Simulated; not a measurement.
Species: Np+. Configuration: [Rn] 5f4 6d1 7s1 (the NIST ground configuration). All-electron calculation, Dirac Kohn-Sham, BLYP, spin-unpolarised, spherical densities, point nucleus; open shells fill j = l - 1/2 first. Program: a radial shooting solver on a logarithmic mesh with Libxc functionals.

Normalised radial functions P(r) = r R(r) (large component), r in bohr:

```
   r/bohr * 5d5/2, o 7s1/2 (the largest magnitude, 1.16, reaches the edge; | marks zero, & curves that meet)
 0.003076                             *o
 0.004235                             *o
 0.005833                             *o
 0.007968                             *o
  0.01097                             *o
  0.01511                             o*
  0.02065                            o|*
  0.02843                            o|  *
  0.03915                           o |    *
  0.05349                            o|       *
  0.07366                             |o         *
   0.1014                             | o        *
   0.1386                             |o  *
   0.1908                     *     o |
   0.2628             *            o  |
   0.3591                   *         o
   0.4945                             |   o     *
   0.6809                             | o                        *
   0.9377                        o    |                          *
    1.281                       o     |              *
    1.764                             |o   *
     2.43                             |*         o
    3.319                             *             o
    4.571                             *          o
    6.295                             *    o
      8.6                             *o
    11.84                             &
```

5d5/2: eigenvalue -105.94 eV, 2 radial nodes at r = 0.156, 0.425 bohr, <r> = 0.875 bohr, 90 % of the charge inside 1.27 bohr. 7s1/2: eigenvalue -9.358 eV, 6 radial nodes at r = 0.0151, 0.0622, 0.160, 0.350, 0.743, 1.71 bohr, <r> = 3.72 bohr, 90 % of the charge inside 5.36 bohr.

Timing: the calculation behind this took 0.15 s of wall time on one thread (processor not recorded).
